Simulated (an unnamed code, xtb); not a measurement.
## C6H14S: which of two isomers lies lower

Structure X: `CCCC(C)(C)S`, a singlet. Structure Y: `CC(C)SC(C)C`, a singlet. Both are isolated molecules in the gas phase, relaxed with PBE-D3(BJ)/def2-SVP, each in the lowest conformer that the search found.

Which of the two would you expect CCSD(T)/def2-SVP + ΔMP2/def2-TZVPP electronic energies to favour?

Structure X; the calculation gives E(Y) − E(X) = +0.065 eV.

Level by level:

```
                             level             geometry  E(Y) − E(X) (eV)  departure from the last row (eV)  job, with rough time for the two
                          GFN2-xTB             GFN2-xTB              +0.147                            +0.081                      optimisation
                         HF/STO-3G             GFN2-xTB              −0.160                            −0.225               single point, 0.5 s
                r2SCAN-D4/def2-SVP             GFN2-xTB              +0.087                            +0.022               single point, 3.9 s
               PBE-D3(BJ)/def2-SVP  PBE-D3(BJ)/def2-SVP              +0.056                            −0.010                optimisation, 29 s
                       HF/def2-SVP  PBE-D3(BJ)/def2-SVP              +0.092                            +0.027           part of the CCSD(T) run
                      MP2/def2-SVP  PBE-D3(BJ)/def2-SVP              +0.154                            +0.088           part of the CCSD(T) run
                  CCSD(T)/def2-SVP  PBE-D3(BJ)/def2-SVP              +0.166                            +0.101                      single point
CCSD(T)/def2-SVP + ΔMP2/def2-TZVPP  PBE-D3(BJ)/def2-SVP              +0.065                                                 single point, 2 min
```

As drawn, Y has 1 C–S, 1 C–H in place of 1 C–C, 1 S–H.

HF/STO-3G puts the two in the other order. The largest departure from CCSD(T)/def2-SVP + ΔMP2/def2-TZVPP is that of HF/STO-3G, 0.225 eV. The last row adds to CCSD(T) the change of the MP2 difference between the two basis sets, here −0.101 eV.

With thermal terms from frequencies at re-optimised GFN2-xTB minima (ideal gas, soft modes damped towards free rotors, one conformer each, 298.15 K, 1 atm): on the last row, ΔE + ΔZPE = +0.107, ΔH = +0.113, ΔG = +0.115 eV.

Tabulated enthalpies of formation at 298 K are −148.3 kJ/mol for X (CRC Handbook of Chemistry and Physics) and −142.0 kJ/mol for Y (CRC Handbook of Chemistry and Physics), a difference of +0.065 eV. Calculated less tabulated ΔH, with the same thermal term: GFN2-xTB +0.129, HF/STO-3G −0.177, r2SCAN-D4/def2-SVP +0.070, PBE-D3(BJ)/def2-SVP +0.038, HF/def2-SVP +0.075, MP2/def2-SVP +0.136, CCSD(T)/def2-SVP +0.149, CCSD(T)/def2-SVP + ΔMP2/def2-TZVPP +0.048 eV. Handbook values carry no stated uncertainty.

The correlated steps freeze 11 core orbitals. Codes used: unnamed code, xtb 6.7.1; the last row on 4 threads of AMD EPYC 7R43 64-Core Processor (Zen 3) on a shared host.
